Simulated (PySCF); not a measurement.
HI, charge +1, quartet, at a GFN2-xTB geometry of the parent state (a state made from the parent by changing its charge; the spin is typed, not shown lowest) (core potentials on I).

The PySCF input:
```python
from pyscf import gto, scf, dft

mol = gto.M(
    atom='''
I    -0.000000   -0.000000   -0.029099
H     0.000000    0.000000    1.542226
''',
    basis='def2-tzvp',
    ecp={'I': 'def2-tzvp'},
    charge=1,
    spin=3,
    verbose=4,
)

mf = dft.UKS(mol)
mf.xc = 'blyp'
mf.kernel()
mf.analyze()
```

What does this run give for the nuclear repulsion energy, number of basis functions, HOMO energy, total energy, <S^2>?


```yaml
nuclear_repulsion_energy: 8.4193 Eh
number_of_basis_functions: 56
HOMO energy: -8.90 eV
total_energy: -297.6528 Eh
"<S^2>": 3.751
```

These values belong to the state on which the SCF converged, which isn't shown to be the lowest.
